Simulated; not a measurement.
Results of a calculation; reference values are marked as such.
Cs IV, configuration [Kr] 4d10 5s2 5p4. Level of theory: Dirac Kohn-Sham, PBEsol, spin-unpolarised, spherical densities, finite nucleus; open shells fill j = l - 1/2 first; Fermi nuclear charge, rms radius 4.8041 fm (a radial shooting solver on a logarithmic mesh with Libxc functionals).

Normalised radial functions P(r) = r R(r) (large component), r in bohr:

r            4d3/2    5p1/2    6s1/2
0.0009123   0.0000   0.0013   0.0130
0.001227    0.0000   0.0019   0.0168
0.001662    0.0000   0.0028   0.0216
0.002235    0.0001   0.0042   0.0273
0.003029    0.0001   0.0064   0.0344
0.004072    0.0003   0.0097   0.0423
0.005519    0.0006   0.0151   0.0509
0.007421    0.0012   0.0234   0.0588
0.009977    0.0026   0.0361   0.0645
0.01352     0.0058   0.0555   0.0650
0.01818     0.0125   0.0824   0.0563
0.02464     0.0267   0.1183   0.0337
0.03312     0.0544   0.1575  -0.0036
0.04489     0.1078   0.1901  -0.0527
0.06036     0.1974   0.1920  -0.0949
0.08115     0.3329   0.1357  -0.1035
0.11        0.5063   0.0004  -0.0501
0.1479      0.6480  -0.1740   0.0557
0.2004      0.6436  -0.2869   0.1483
0.2694      0.3668  -0.2001   0.1207
0.3651     -0.2078   0.1061  -0.0529
0.4909     -0.8381   0.3993  -0.2163
0.66       -1.1963   0.3735  -0.1646
0.8945     -1.0923  -0.0655   0.1225
1.203      -0.6942  -0.5969   0.3539
1.63       -0.2982  -0.8539   0.2424
2.191      -0.0848  -0.7028  -0.1872
2.97       -0.0131  -0.3532  -0.5791
3.993      -0.0010  -0.1074  -0.5897
5.368      0.0000  -0.0170  -0.3152
7.275      0.0000  -0.0011  -0.0825
9.782      0.0000  0.0000  -0.0099

4d3/2: eigenvalue -104.83 eV, 1 radial node at r = 0.331 bohr, <r> = 0.828 bohr, 90 % of the charge inside 1.25 bohr. 5p1/2: eigenvalue -40.849 eV, 3 radial nodes at r = 0.110, 0.333, 0.863 bohr, <r> = 1.87 bohr, 90 % of the charge inside 2.70 bohr. 6s1/2 (empty): eigenvalue -18.789 eV, 5 radial nodes at r = 0.0323, 0.128, 0.338, 0.797, 1.95 bohr, <r> = 3.65 bohr, 90 % of the charge inside 5.14 bohr.

Timing: the calculation behind this needed 0.12 s of wall time on one thread (processor not recorded).
